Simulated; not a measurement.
Bh IV, configuration [Rn] 5f14 6d4 (the NIST ground configuration).

Method: scalar-relativistic Kohn-Sham, PBE, spin-polarised, spherical densities, finite nucleus; open shells are filled with parallel spins first (spin-orbit coupling, left out, can overturn this in heavy ions); Fermi nuclear charge, rms radius 5.97 fm (estimated from 0.836 A^(1/3) + 0.57 fm); computed with a radial shooting solver on a logarithmic mesh with Libxc functionals.

Energy parts (eV):
total: -1128671.59
kinetic: 1439492.16
electron-nucleus: -2956410.54
Hartree: 405238.78
exchange-correlation: -16991.98

Orbitals (lengths in bohr, moments of r in powers of bohr):
\begin{tabular}{lrrr}
orbital & occ. & eigenvalue (eV) & <1/r> \\ \hline
1s up & 1 & -169892.9 & 166.8 \\
1s down & 1 & -169892.9 & 166.8 \\
2s up & 1 & -33845.58 & 39.42 \\
2s down & 1 & -33845.47 & 39.42 \\
2p up & 3 & -26239.56 & 29.47 \\
2p down & 3 & -26239.46 & 29.47 \\
3s up & 1 & -8968.625 & 14.21 \\
3s down & 1 & -8968.593 & 14.21 \\
3p up & 3 & -6923.917 & 11.50 \\
3p down & 3 & -6923.884 & 11.50 \\
3d up & 5 & -5557.098 & 10.43 \\
3d down & 5 & -5557.027 & 10.43 \\
4s up & 1 & -2509.170 & 6.228 \\
4s down & 1 & -2509.084 & 6.228 \\
4p up & 3 & -1846.026 & 5.191 \\
4p down & 3 & -1845.950 & 5.191 \\
4d up & 5 & -1325.213 & 4.662 \\
4d down & 5 & -1325.122 & 4.662 \\
4f up & 7 & -823.1812 & 4.313 \\
4f down & 7 & -823.0950 & 4.313 \\
5s up & 1 & -636.6266 & 2.926 \\
5s down & 1 & -636.4139 & 2.926 \\
5p up & 3 & -419.3131 & 2.433 \\
5p down & 3 & -419.1352 & 2.433 \\
5d up & 5 & -234.3957 & 2.063 \\
5d down & 5 & -234.2256 & 2.064 \\
5f up & 7 & -65.0952 & 1.573 \\
5f down & 7 & -64.5916 & 1.582 \\
6s up & 1 & -126.5773 & 1.278 \\
6s down & 1 & -125.5164 & 1.288 \\
6p up & 3 & -73.0462 & 0.9810 \\
6p down & 3 & -70.9359 & 0.9938 \\
6d up & 4 & -32.0013 & 0.6676 \\
6d down & 0 & -29.0685 & 0.6692 \\
\end{tabular}

The highest occupied level is 6d up at -32.001 eV. The spin density at the nucleus is -139.9 e/bohr^3 (1s -0.5, 2s -7.6, 3s 2.7, 4s 4.5, 5s 1.3, 6s -140.4). For comparison, the ionisation energy in NIST's Atomic Spectra Database is 37.3 eV (semi-empirical). In exact Kohn-Sham theory the highest level is minus the ionisation energy, but local and semilocal functionals leave it too shallow, through self-interaction and a potential that decays too fast; potentials with the right tail come closer.

Timing: the calculation behind this took 0.39 s of wall time on one thread (processor not recorded).
